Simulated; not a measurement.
Task: Ionisation ladder of radon, from Rn to Rn2+. Each ion is in the ground configuration listed by NIST, and IE = E(next ion) - E(this ion). Calculated with a radial shooting solver on a logarithmic mesh with Libxc functionals: scalar-relativistic Kohn-Sham, r2SCAN, spin-polarised, spherical densities, finite nucleus; open shells are filled with parallel spins first (spin-orbit coupling, left out, can overturn this in heavy ions); meta-GGA in the generalised Kohn-Sham scheme; Fermi nuclear charge, rms radius 5.6915 fm.

| species | configuration | IE, Delta-SCF (eV) | -e(HOMO) (eV) | HOMO |
|---|---|---|---|---|
| Rn | [Rn] | 11.867 | 8.047 | 6p |
| Rn+ | [Hg] 6p5 | ? | 15.804 | 6p down |
| Rn2+ | [Hg] 6p4 | 28.131 | 24.008 | 6p down |

Estimate the withheld Delta-SCF values.

Result: Rn+: 19.875 eV (NIST 19.0).

Timing: 4 timed runs behind this took 0.28 to 3.3 s of wall time each, on one thread (processor not recorded).
